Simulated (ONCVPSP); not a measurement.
# silicon: excitation energies, all-electron against ONCV

```
Element                 : Si (Z = 14)
Generator               : ONCVPSP 4.0.1
Type                    : optimised norm-conserving Vanderbilt (ONCV)
Functional              : LDA (Perdew-Zunger)
Relativity              : scalar-relativistic
Frozen core             : [Ne]
Valence charge          : 4
Reference configuration : 3s2 3p1 (charge +1)
Partial waves           : 3s: rc 1.65 bohr, ncon 3, nbas 6, qcut 4.4 1/bohr, 2 projectors, debl 0.7 Ha; 3p: rc 1.65 bohr, ncon 5, nbas 9, qcut 5.4 1/bohr, 3 projectors, debl 3.5 Ha; d scattering state at 0.29 Ha: rc 1.80 bohr, ncon 5, nbas 9, qcut 6.3 1/bohr, 3 projectors, debl 2.7 Ha
Local potential         : polynomial inside 1.05 bohr (lpopt 5, dvloc0 3 Ha)
Core correction         : Teter function, fcfact 4.75, rcfact 1.5
```

In the s channel the program set the typed energies aside and used -0.702, 0.250 Ha.

Energies are relative to the spin-unpolarised reference configuration 3s2 3p1; without spin polarisation the order of configurations can differ from experiment. Not all tests gave a result: 1 of 4 tests not solved or not reliable.

```
valence configuration  charge  ΔE all-electron (eV)  error AE − PS (meV)
              3s2 3p0      +2                16.114                 -5.2
              3s1 3p0      +3                50.259                  -59
            3s2 3p1.5    +0.5                -4.864                 -1.2
```

Levels in the configuration 3s1 3p0:

```tsv
level	all-electron (eV)	pseudo (eV)
3s	-39.696	-39.805
```

Note: ghosts flagged at negative energy: p at -16.9 eV; GHOST(+) flagged for s at 105.3 eV. A true bound ghost makes a file unfit for plane-wave use.

The ONCVPSP run behind this needed 3.5 s of wall time on one thread (processor not recorded).
